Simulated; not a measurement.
Program: an electronic-structure code. Geometries: PBE0-D4/def2-TZVP. ΔE: electronic, gas phase. CCSD(T)/CBS is the MP2 limit (def2-TZVPP, def2-QZVPP) plus CCSD(T) − MP2 in def2-TZVPP, frozen cores. This one scheme is used for every species. Functionals use def2-TZVPP. For Ge outer-core shells are correlated without core-valence functions, which leaves a few kJ/mol of doubt a bond. Scalar relativity is left out up to krypton. One conformer a species, not always the lowest.

Reaction (formal exchange of groups at a C–S bond): `[SiH3]N=C=CS` + GeH₄ → `[SiH3]N=C=[CH][GeH3]` + H₂S

`[SiH3]N=C=CS`:

Cartesian coordinates in Å:
```
Si 1.495 0.553 1.394
N 0.855 -0.538 0.199
C -0.198 -0.703 -0.355
C -1.318 -0.926 -1.010
S -1.544 -0.148 -2.568
H 0.464 1.504 1.884
H 2.610 1.287 0.753
H 1.998 -0.279 2.510
H -2.040 -1.633 -0.625
H -2.322 0.884 -2.181
```

GeH₄:

Cartesian coordinates in Å:
```
Ge 0.000 0.000 0.000
H -0.463 -1.144 -0.911
H -1.222 0.779 0.504
H 0.917 0.943 -0.789
H 0.768 -0.577 1.196
```

`[SiH3]N=C=[CH][GeH3]`:

Cartesian coordinates in Å:
```
Si -1.435 -0.438 -2.241
N -0.017 0.187 -1.463
C 0.605 -0.070 -0.461
C 1.290 -0.274 0.634
Ge 0.823 0.651 2.261
H -2.034 -1.568 -1.482
H -2.407 0.674 -2.346
H -1.034 -0.891 -3.593
H 2.122 -0.968 0.607
H 1.995 1.531 2.732
H -0.406 1.528 1.979
H 0.498 -0.361 3.374
```

H₂S:

Cartesian coordinates in Å:
```
S 0.475 -0.132 -0.375
H -0.840 -0.392 -0.415
H 0.365 0.524 0.790
```

```tsv
species	ωB97X-V energy (Eh)
`[SiH3]N=C=CS`	-821.54496
GeH₄	-2079.19736
`[SiH3]N=C=[CH][GeH3]`	-2501.42081
H₂S	-399.34253
```

(1) Work out ΔE.

Largest T1 diagnostic among the species: 0.014.

## Answers

(1) ΔE = (-2501.42081) + (-399.34253) − (-821.54496) − (-2079.19736) = -0.02102 Eh = -13.2 kcal/mol. CCSD(T)/CBS gives -14.7 kcal/mol.

In def2-TZVPP, CCSD(T) changes the Hartree–Fock value by −0.8 kcal/mol (the triples alone add +0.1 kcal/mol) and MP2 changes it by −1.4 kcal/mol. From PBE to PBE0 (25 % exact exchange), in def2-TZVPP and without D4, ΔE moves by −0.9 kcal/mol.

Wall-clock times of runs on species here (3 to 12 atoms): PBE0-D4/def2-TZVPP single point (4 runs), 0.25 to 4.9 s each on 2 to 4 threads; wB97X-V/def2-TZVPP single point (4 runs), 0.45 to 12 s each on 2 to 4 threads; PBE0-D4/def2-TZVP vibrational analysis (3 runs), 2.9 s to 2.2 min each on 2 to 4 threads; CCSD(T)/def2-QZVPP single point (2 runs), 8 to 33 s each on 2 threads; MP2/def2-QZVPP single point (2 runs), 19 to 39 s each on 4 threads; CCSD(T)/def2-TZVPP single point (4 runs), 0.3 s to 6.9 min each on 2 to 4 threads. The processor was Arm Neoverse V1 (where recorded). Some hosts were shared, so the times are rough. The program was a development build.
